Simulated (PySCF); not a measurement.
In(H)2(Me)(PH3) (CH₈InP), SMILES P.[InH2][CH3] (of its parts, which are bonded in the computed structure), neutral, multiplicity 1.

Geometry: B3LYP-D3(BJ)/def2-SVP. The structure was generated by enumeration; whether it is a known compound was not checked. The def2 effective core potentials stand for the cores of In; spin–orbit coupling is left out.

All values below come from PBE/def2-TZVP in PySCF.

The molecule is in vacuum.

```yaml
total_energy: -574.15748 hartree
highest_occupied_level: -5.93 eV
lowest_empty_level: -1.13 eV
orbital_gap: 4.80 eV
dipole_moment: 3.25 D
quadrupole, principal values (traceless, Buckingham form, about the centre of nuclear charge): -6.06, -5.59, 11.64 D·Å
mean_static_polarisability: 87.4 bohr³ (12.94 Å³)
polarisability_principal_values: 76.6, 87.4, 98.1 bohr³
```
